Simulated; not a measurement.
Consider the substitution at a C–S bond: `CNC([SiH3])S` + NH₃ → `CNC(N)[SiH3]` + H₂S.

Program: an electronic-structure code. Geometries: PBE0-D4/def2-TZVP. ΔE: electronic, gas phase. CCSD(T)/CBS adds triple-zeta CCSD(T) − MP2 to the extrapolated MP2 energy (def2 sets, frozen cores). This one scheme is used for every species. Functionals use def2-TZVPP. Each species was taken in one conformer, which may not be the lowest.

```csv
species,ωB97X-V energy (Eh)
`CNC([SiH3])S`,-823.97308
NH₃,-56.56247
`CNC(N)[SiH3]`,-481.18489
H₂S,-399.34253
```

Work out ΔE.

ΔE = (-481.18489) + (-399.34253) − (-823.97308) − (-56.56247) = 0.00813 Eh = +21.3 kJ/mol. CCSD(T)/CBS gives +28.1 kJ/mol.

Largest T1 diagnostic among the species: 0.011.

In def2-TZVPP, CCSD(T) changes the Hartree–Fock value by +8.4 kJ/mol (the triples alone add +2.3 kJ/mol) and MP2 changes it by +16.0 kJ/mol. The D4 term adds +4.7 kJ/mol with B3LYP and +2.4 kJ/mol with PBE0; it sums over pairs of atoms, weighted by their polarisabilities, and B3LYP, whose exchange is more repulsive, gets the larger term.

B3LYP here is the variant with VWN-RPA as its local correlation; programs differ in this.

Wall times of runs on species here (3 to 15 atoms): PBE0-D4/def2-TZVPP single point (4 runs), 0.25 to 4.8 s each; CCSD(T)/def2-TZVPP single point (4 runs), 0.3 s to 17 min each. They ran on 2 to 4 threads of AMD EPYC 7R13 or Arm Neoverse V1 (where recorded). Some hosts were shared, so the times are rough. The program was a development build.
